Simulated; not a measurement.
A made-up structure of C2H4ClSi (charge +1), singlet:

```
atom    x (Å)    y (Å)    z (Å)
  C1  -0.4259   1.4577  -0.2099
 Si2   0.7143   0.1430  -0.2195
  C3  -0.1291  -1.3540   0.3333
 Cl4   0.5404  -2.8401   0.4853
  H5  -0.1931   2.4792  -0.4970
  H6   0.3682   0.1122   1.1573
  H7   2.1333   0.1285  -0.5904
  H8  -1.1852  -1.3050   0.6003
```

It is relaxed with PBE-D4/def2-SVP and then PBE0-D4/def2-TZVP. Atoms count as bonded within 1.22 times the sum of their covalent radii (H–H: 0.88 Å). The end point is not checked to be a true minimum.

**Question.** Does its bonding change? (Judge from chemistry; the calculation decides.)

**Answer.** By the calculation: Yes. Formed: C1–H6; broken: Si2–H6.

Where it ends: The first stage lowers the energy by 4.66 eV in 22 steps. It ends as C₂H₄ClSi ([CH2][SiH][CH][Cl]), total charge +1:
```tsv
atom	x (Å)	y (Å)	z (Å)
C1	0.1522	1.3825	0.1879
Si2	0.9732	-0.1375	-0.0225
C3	-0.2241	-1.4712	0.1919
Cl4	0.0862	-3.0752	0.0860
H5	-0.9113	1.4063	0.4097
H6	0.6275	2.3567	0.1147
H7	2.3820	-0.4146	-0.3227
H8	-1.2629	-1.2254	0.4143
```

Labels in which every atom is bracketed show which atoms are joined, not bond orders.

For scale, one of the runs: PBE0-D4/def2-TZVP relaxation, 160 basis functions, launched by `dft run in.yaml --threads 2 --pin off --events-out ev --progress --plain --max-ram 4352MiB`. Hardware: 2 CPU threads of an AMD EPYC 9B45, shared host. Wall time about 12 s.
